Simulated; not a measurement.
Pa II, configuration [Rn] 7s2 7p2 (not the ground configuration).

Method: scalar-relativistic Kohn-Sham, r2SCAN, spin-polarised, spherical densities, finite nucleus; open shells are filled with parallel spins first (spin-orbit coupling, left out, can overturn this in heavy ions); meta-GGA in the generalised Kohn-Sham scheme; Fermi nuclear charge, rms radius 5.6995 fm; computed with a radial shooting solver on a logarithmic mesh with Libxc functionals.

Energy parts (hartree):
| part | energy |
|---|---|
| total | -27193.0135 |
| kinetic | 31801.9757 |
| electron-nucleus | -68601.8723 |
| Hartree | 10068.8496 |
| exchange-correlation | -461.9665 |

Orbitals (lengths in bohr, moments of r in powers of bohr):
orbital  occ.  eigenvalue (hartree)      <r^2>      <r>
1s up       1             -4154.153  0.0002702  0.01388
1s down     1             -4154.153  0.0002702  0.01388
2s up       1             -775.5398   0.004040  0.05826
2s down     1             -775.5397   0.004040  0.05826
2p up       3             -647.1155   0.003592  0.05413
2p down     3             -647.1150   0.003592  0.05413
3s up       1             -196.2666    0.02584   0.1502
3s down     1             -196.2663    0.02584   0.1502
3p up       3             -160.3787    0.02761   0.1542
3p down     3             -160.3784    0.02761   0.1542
3d up       5             -128.5550    0.02300   0.1403
3d down     5             -128.5546    0.02300   0.1403
4s up       1             -50.60985     0.1197   0.3258
4s down     1             -50.60917     0.1197   0.3258
4p up       3             -38.83590     0.1392   0.3502
4p down     3             -38.83523     0.1392   0.3502
4d up       5             -26.71620     0.1525   0.3640
4d down     5             -26.71543     0.1525   0.3640
4f up       7             -13.82751     0.1539   0.3623
4f down     7             -13.82668     0.1539   0.3622
5s up       1             -11.85399     0.5209   0.6829
5s down     1             -11.85230     0.5209   0.6830
5p up       3              -8.23700     0.6588   0.7665
5p down     3              -8.23579     0.6587   0.7664
5d up       5              -4.32236     0.9179   0.8994
5d down     5              -4.32033     0.9171   0.8991
6s up       1              -2.41955      2.396    1.467
6s down     1              -2.41375      2.409    1.471
6p up       3              -1.47069      3.417    1.747
6p down     3              -1.46938      3.429    1.751
7s up       1              -0.51149      13.29    3.461
7s down     1              -0.47245      12.34    3.332
7p up       2              -0.31926      19.62    4.208
7p down     0              -0.25593      18.15    4.042

The highest occupied level is 7p up at -8.687 eV. The spin density at the nucleus is -29.85 e/bohr^3 (1s -0.84, 2s 0.31, 3s 0.47, 4s 0.45, 5s 1.51, 6s 5.43, 7s -37.18). Summed over all electrons, <r^2> = 109.6 bohr^2, which gives a Langevin (diamagnetic) susceptibility term of -86.8 x 10^-6 cm^3/mol. The electron density at the nucleus is 6.296e+06 e/bohr^3 (large components only).

Run time: the calculation behind this needed 0.43 s of wall time on one thread (processor not recorded).
